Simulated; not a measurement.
The numbers below are computed, except where a source is named.
All-electron atom: Mg in [Ne] 3s2.

Level of theory: scalar-relativistic Kohn-Sham, PBE, spin-polarised, spherical densities, finite nucleus; Fermi nuclear charge, rms radius 3.057 fm (a radial shooting solver on a logarithmic mesh with Libxc functionals).

Energy parts (hartree):
total: -200.27974
kinetic: 200.51127
electron-nucleus: -480.38752
Hartree: 95.93343
exchange-correlation: -16.33692

Orbitals (lengths in bohr, moments of r in powers of bohr):
| orbital | occ. | eigenvalue (hartree) | <r> |
|---|---|---|---|
| 1s | 2 | -46.29127 | 0.1306 |
| 2s | 2 | -2.93426 | 0.6972 |
| 2p | 6 | -1.71303 | 0.6894 |
| 3s | 2 | -0.17292 | 3.150 |

The highest occupied level is 3s at -4.705 eV. Summed over all electrons, <r^2> = 28.19 bohr^2, which gives a Langevin (diamagnetic) susceptibility term of -22.3 x 10^-6 cm^3/mol. For comparison, the ionisation energy in NIST's Atomic Spectra Database is 7.646 eV (measured). In exact Kohn-Sham theory the highest level is minus the ionisation energy, but local and semilocal functionals leave it too shallow, through self-interaction and a potential that decays too fast; potentials with the right tail come closer. The density falls to 0.001 e/bohr^3 at r = 4.52 bohr.

Cost: the calculation behind this needed 0.11 s (wall time) on one thread (processor not recorded).
